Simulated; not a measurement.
Results of a calculation; reference values are marked as such.
Cf+, 97 electrons, occupied as [Hg] 5f10 6p5 7s2 (not the ground configuration). Level of theory: scalar-relativistic Kohn-Sham, PBE, spin-polarised, spherical densities, point nucleus; open shells are filled with parallel spins first (spin-orbit coupling, left out, can overturn this in heavy ions) (a radial shooting solver on a logarithmic mesh with Libxc functionals).

Local quantities along the radius. ELF = 1/(1 + alpha^2) is the electron localisation function; alpha = (tau - tau_W)/tau_unif compares the Pauli kinetic energy density with that of the uniform gas (summed over spins); r v_xc is r times the local exchange-correlation potential of spin up (hartree bohr); 4 pi r^2 rho is in e/bohr. tau is taken from the large components.

| r (bohr) | ELF | alpha | r v_xc | 4 pi r^2 rho |
|---|---|---|---|---|
| 0.001328 | 0.999 | 0.02343 | -0.2074 | 43.88 |
| 0.001546 | 0.999 | 0.02617 | -0.2236 | 51.90 |
| 0.001814 | 0.999 | 0.02982 | -0.2429 | 61.45 |
| 0.002129 | 0.999 | 0.03453 | -0.2642 | 72.08 |
| 0.002498 | 0.998 | 0.04074 | -0.2875 | 83.62 |
| 0.002931 | 0.998 | 0.04910 | -0.3124 | 95.77 |
| 0.003413 | 0.996 | 0.05996 | -0.3374 | 107.4 |
| 0.004005 | 0.994 | 0.07600 | -0.3644 | 119.3 |
| 0.0047 | 0.990 | 0.09932 | -0.3917 | 129.8 |
| 0.005515 | 0.982 | 0.1342 | -0.4182 | 138.1 |
| 0.00642 | 0.967 | 0.1847 | -0.4418 | 143.1 |
| 0.007534 | 0.933 | 0.2672 | -0.4641 | 144.9 |
| 0.008842 | 0.863 | 0.3980 | -0.4830 | 142.8 |
| 0.01038 | 0.735 | 0.5997 | -0.4983 | 137.7 |
| 0.01218 | 0.562 | 0.8833 | -0.5106 | 131.4 |
| 0.01418 | 0.416 | 1.185 | -0.5208 | 126.7 |
| 0.01663 | 0.339 | 1.395 | -0.5359 | 126.3 |
| 0.01952 | 0.355 | 1.348 | -0.5711 | 133.1 |
| 0.02291 | 0.455 | 1.094 | -0.6365 | 147.7 |
| 0.02667 | 0.591 | 0.8320 | -0.7143 | 166.4 |
| 0.0313 | 0.704 | 0.6482 | -0.7924 | 185.3 |
| 0.03673 | 0.748 | 0.5810 | -0.8530 | 195.9 |
| 0.0431 | 0.711 | 0.6379 | -0.8883 | 193.0 |
| 0.05058 | 0.581 | 0.8490 | -0.8972 | 178.3 |
| 0.05888 | 0.421 | 1.173 | -0.8921 | 162.2 |
| 0.0691 | 0.349 | 1.365 | -0.9092 | 155.5 |
| 0.08108 | 0.435 | 1.140 | -1.003 | 165.5 |
| 0.09515 | 0.603 | 0.8109 | -1.135 | 183.8 |
| 0.1108 | 0.697 | 0.6592 | -1.224 | 191.3 |
| 0.13 | 0.661 | 0.7168 | -1.245 | 175.9 |
| 0.1525 | 0.472 | 1.059 | -1.198 | 144.9 |
| 0.179 | 0.319 | 1.461 | -1.154 | 123.1 |
| 0.2101 | 0.408 | 1.203 | -1.270 | 125.9 |
| 0.2446 | 0.614 | 0.7923 | -1.433 | 139.2 |
| 0.287 | 0.713 | 0.6342 | -1.524 | 138.0 |
| 0.3368 | 0.652 | 0.7307 | -1.478 | 111.4 |
| 0.3952 | 0.437 | 1.135 | -1.333 | 76.20 |
| 0.4601 | 0.297 | 1.540 | -1.218 | 54.96 |
| 0.54 | 0.418 | 1.181 | -1.303 | 48.84 |
| 0.6336 | 0.611 | 0.7987 | -1.425 | 47.61 |
| 0.7436 | 0.624 | 0.7755 | -1.456 | 41.85 |
| 0.8726 | 0.530 | 0.9417 | -1.414 | 32.42 |
| 1.016 | 0.453 | 1.099 | -1.362 | 24.16 |
| 1.192 | 0.449 | 1.108 | -1.326 | 17.78 |
| 1.399 | 0.481 | 1.039 | -1.282 | 12.86 |
| 1.642 | 0.461 | 1.081 | -1.196 | 8.644 |
| 1.911 | 0.360 | 1.335 | -1.070 | 5.402 |
| 2.243 | 0.225 | 1.857 | -0.9247 | 3.099 |
| 2.632 | 0.166 | 2.240 | -0.8162 | 1.835 |
| 3.089 | 0.230 | 1.831 | -0.7655 | 1.189 |
| 3.625 | 0.456 | 1.093 | -0.7265 | 0.7824 |
| 4.22 | 0.716 | 0.6295 | -0.6370 | 0.4718 |
| 4.952 | 0.867 | 0.3914 | -0.5300 | 0.2272 |
| 5.811 | 0.920 | 0.2952 | -0.4607 | 0.08518 |
| 6.819 | 0.923 | 0.2883 | -0.3649 | 0.02366 |
| 7.939 | 0.878 | 0.3732 | -0.2431 | 0.005039 |
| 9.316 | 0.692 | 0.6671 | -0.1321 | 0.0006667 |

On this mesh the ELF has minima near r = 0.017, 0.069, 0.18, 0.46, 1.2, 2.6 bohr, which separate the shells, and maxima near 0.037 (0.75), 0.11 (0.70), 0.29 (0.71), 0.74 (0.62), 1.4 (0.48), 6.8 (0.92).

Self-consistent cycle (total energy in hartree, residual of the potential): 1: -32935.41379, 2e+01; 2: -32945.25106, 9e+00; 3: -32945.38442, 2e+00; 4: -32944.76612, 2e-01; 5: -32944.77349, 4e-01; 6: -32944.79706, 4e-02; 7: -32944.79891, 8e-03; 8: -32944.79892, 3e-04; 9: -32944.79894, 2e-04; 10: -32944.79894, 7e-05; 11: -32944.79894, 2e-05; 12: -32944.79894, 3e-06; 13: -32944.79894, 6e-08; 14: -32944.79894, 3e-08; 15: -32944.79894, 1e-08.

The calculation behind this took 0.43 s of wall time on one thread (processor not recorded).
